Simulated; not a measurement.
Molecule: sum formula MoOCl3, net charge 0, doublet state. The spin state was set by rule; other spins were not relaxed. 
Geometry from a B3LYP-D3(BJ)/def2-TZVP optimisation:
SMILES: [O]=[Mo]([Cl])([Cl])[Cl]
```xyz
5

Mo     0.2094    -0.1352    -0.1817
O      1.6866    -0.6764    -0.7115
Cl     0.6596     0.8721     1.7932
Cl    -0.7067     1.5327    -1.4060
Cl    -1.2638    -1.7525     0.3966
```
Charge 0, spin multiplicity 2.

Basis-set convergence of Hartree-Fock and CCSD(T) correlation energies (hartree) with the program. Correlated levels leave the core frozen unless marked. UHF or UKS for open shells. Spin-orbit coupling is left out. The frozen core is the preceding noble-gas configuration, with the filled d and f shells of earlier blocks. Past Kr the def2 sets carry scalar-relativistic core potentials.

```tsv
basis	functions	E(HF)	E(corr, CCSD(T))
def2-SVPD	138	-1520.54450	-0.90215
def2-TZVPPD	249	[?]	[?]
```

Question: Fill in the missing entries.

Answer: 
- def2-TZVPPD, E(HF): -1521.12573
- def2-TZVPPD, E(corr, CCSD(T)): -1.13842
